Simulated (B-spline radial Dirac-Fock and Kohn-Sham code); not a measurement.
**Photoemission from Db at 3180 eV, detector at θ = 54.7°, φ = 0°**

System: neutral dubnium, [Rn] 5f14 6d3 7s2 (predicted ground configuration). Method: Dirac-Hartree-Slater photoionisation with a Latter tail; cross sections with all multipoles, angular parameters from the dipole term and its interference with E2. Computed with an atomic code on a B-spline grid. Thresholds are orbital energies of the model. For linearly polarised light dσ/dΩ = σ/(4π) [1 + β P₂(cos θ) + (δ + γ cos²θ) sin θ cos φ], with θ from the polarisation vector and φ the angle between the beam and the projection of the electron momentum on the plane normal to the polarisation. The dipole factor is 1 + βP₂ and the non-dipole term is the rest of the bracket. Open shells are filled statistically over j.

| subshell | threshold (eV) | σ (kb) | β | γ | δ | dipole factor | non-dipole term | dσ/dΩ (kb/sr) |
| --- | --- | --- | --- | --- | --- | --- | --- | --- |
| 4s | 2324.0 | 10.4 | 1.11 | 1.20 | 0.012 | 1.001 | +0.335 | 1.10 |
| 4p1/2 | 2117.3 | 9.70 | 0.97 | 1.10 | 0.053 | 1.001 | +0.342 | 1.04 |
| 4p3/2 | 1608.7 | 46.1 | 1.11 | 0.40 | 0.017 | 1.001 | +0.122 | 4.12 |
| 4d3/2 | 1281.2 | 63.8 | 0.97 | -0.01 | 0.011 | 1.001 | +0.005 | 5.11 |
| 4d5/2 | 1193.3 | 91.1 | 1.25 | -0.05 | 0.010 | 1.001 | -0.006 | 7.21 |
| 4f5/2 | 760.6 | 71.1 | 1.06 | 0.23 | 0.099 | 1.001 | +0.144 | 6.48 |
| 4f7/2 | 735.3 | 88.0 | 1.06 | 0.26 | 0.101 | 1.001 | +0.153 | 8.09 |
| 5s | 562.3 | 3.85 | 1.32 | 0.88 | -0.001 | 1.001 | +0.239 | 0.380 |
| 5p1/2 | 473.0 | 3.80 | 1.48 | 0.72 | -0.032 | 1.001 | +0.170 | 0.354 |
| 5p3/2 | 334.6 | 13.4 | 1.37 | 0.21 | -0.011 | 1.001 | +0.048 | 1.12 |
| 5d3/2 | 203.0 | 14.6 | 1.22 | -0.04 | 0.011 | 1.001 | -0.003 | 1.16 |
| 5d5/2 | 182.7 | 20.2 | 1.42 | -0.04 | 0.010 | 1.001 | -0.002 | 1.61 |
| 5f5/2 | 32.53 | 9.33 | 1.15 | 0.33 | 0.093 | 1.001 | +0.166 | 0.866 |
| 5f7/2 | 28.93 | 11.3 | 1.13 | 0.36 | 0.094 | 1.001 | +0.175 | 1.06 |
| 6s | 89.04 | 0.899 | 1.37 | 0.80 | -0.002 | 1.001 | +0.216 | 0.0871 |
| 6p1/2 | 60.07 | 0.771 | 1.55 | 0.60 | -0.033 | 1.001 | +0.138 | 0.0699 |
| 6p3/2 | 36.04 | 2.19 | 1.42 | 0.17 | -0.012 | 1.001 | +0.036 | 0.181 |
| 6d3/2 | 5.95 | 0.310 | 1.26 | -0.04 | 0.012 | 1.001 | -0.002 | 0.0246 |
| 6d5/2 | 4.60 | 0.368 | 1.44 | -0.03 | 0.011 | 1.001 | +0.001 | 0.0293 |
| 7s | 8.01 | 0.0906 | 1.38 | 0.79 | -0.002 | 1.001 | +0.213 | 0.00876 |
